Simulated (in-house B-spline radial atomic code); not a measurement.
Ionisation energies along the 40-electron series, configuration 1s2 2s2 2p6 3s2 3p6 3d10 4s2 4p6 4d3/2(4), as differences of self-consistent energies. Dirac energy differences include first-order Breit, QED and recoil terms. NIST's values go from ground level to ground level; the uncertainty of those that are theory runs from under 0.1 % in few-electron ions to several per cent in heavy many-electron ones. Computed with a B-spline radial code for spherical atoms: Dirac-Hartree-Fock, jj configuration that fills j = l - 1/2 first, finite nuclei.

A number in brackets counts the electrons of a j subshell.

```csv
ion,configuration after,ionisation energy (eV),IE/(q+1)² (eV),-ε less Coulomb ΔSCF (eV),Breit and QED recoil part (eV),tabulated value (eV),tabulated kind,computed minus tabulated (eV)
Gd24+,[Kr] 4d3/2(3),809.7,1.2955,1.0495,-0.36915,810,tabulated theory,-0.3
Tb25+,[Kr] 4d3/2(3),?,?,?,?,?,tabulated theory,?
Dy26+,[Kr] 4d3/2(3),924.4,1.268,1.061,-0.45234,924,tabulated theory,0.4
Ho27+,[Kr] 4d3/2(3),984.4,1.2557,1.0666,-0.49789,985,tabulated theory,-0.6
Er28+,[Kr] 4d3/2(3),1046.3,1.2441,1.0721,-0.54617,1046,tabulated theory,0.3
Tm29+,[Kr] 4d3/2(3),?,?,?,?,?,tabulated theory,?
Yb30+,[Kr] 4d3/2(3),1175.3,1.223,1.0829,-0.65119,1175,tabulated theory,0.3
Lu31+,[Kr] 4d3/2(3),1242.5,1.2133,1.0881,-0.70813,1242,tabulated theory,0.5
Hf32+,[Kr] 4d3/2(3),1311.4,1.2043,1.0933,-0.76807,1311,tabulated theory,0.4
Ta33+,[Kr] 4d3/2(3),1382.2,1.1957,1.0983,-0.83116,1382,tabulated theory,0.2
W34+,[Kr] 4d3/2(3),1454.8,1.1876,1.1034,-0.89743,1459.9,semi-empirical,-5.1
Re35+,[Kr] 4d3/2(3),1529.2,1.1799,1.1083,-0.96698,1530,tabulated theory,-0.8
Os36+,[Kr] 4d3/2(3),1605.4,1.1727,1.1132,-1.0399,1606,tabulated theory,-0.6
Ir37+,[Kr] 4d3/2(3),1683.4,1.1658,1.118,-1.1162,1684,tabulated theory,-0.6
Pt38+,[Kr] 4d3/2(3),1763.2,1.1592,1.1228,-1.1961,1763,tabulated theory,0.2
Au39+,[Kr] 4d3/2(3),?,?,?,?,?,tabulated theory,?
Hg40+,[Kr] 4d3/2(3),1928.3,1.1471,1.1322,-1.3667,1928,tabulated theory,0.3
Tl41+,[Kr] 4d3/2(3),2013.6,1.1415,1.1368,-1.4576,2014,tabulated theory,-0.4
Pb42+,[Kr] 4d3/2(3),2100.7,1.1361,1.1414,-1.5524,2101,tabulated theory,-0.3
Bi43+,[Kr] 4d3/2(3),2189.6,1.131,1.1459,-1.6511,2190,tabulated theory,-0.4
Po44+,[Kr] 4d3/2(3),2280.4,1.1261,1.1505,-1.7539,2281,tabulated theory,-0.6
At45+,[Kr] 4d3/2(3),2373.0,1.1214,1.1549,-1.8607,2373,tabulated theory,0.0
Rn46+,[Kr] 4d3/2(3),2467.4,1.117,1.1594,-1.9717,2467,tabulated theory,0.4
```

**Question.** Fill in the row of Tb25+.

**Answer.** ionisation energy (eV): 866.2; IE/(q+1)² (eV): 1.2813; -ε less Coulomb ΔSCF (eV): 1.0553; Breit and QED recoil part (eV): -0.40946; tabulated value (eV): 866; computed minus tabulated (eV): 0.2.

**Question.** Fill in the row of Tm29+.

**Answer.** ionisation energy (eV): 1109.9; IE/(q+1)² (eV): 1.2332; -ε less Coulomb ΔSCF (eV): 1.0775; Breit and QED recoil part (eV): -0.59724; tabulated value (eV): 1110; computed minus tabulated (eV): -0.1.

**Question.** Fill in the row of Au39+.

**Answer.** ionisation energy (eV): 1844.8; IE/(q+1)² (eV): 1.153; -ε less Coulomb ΔSCF (eV): 1.1275; Breit and QED recoil part (eV): -1.2796; tabulated value (eV): 1845; computed minus tabulated (eV): -0.2.

Cost: 46 timed runs behind this took 0.32 to 1.2 s of wall time each (median 0.51 s), on one thread (processor not recorded).
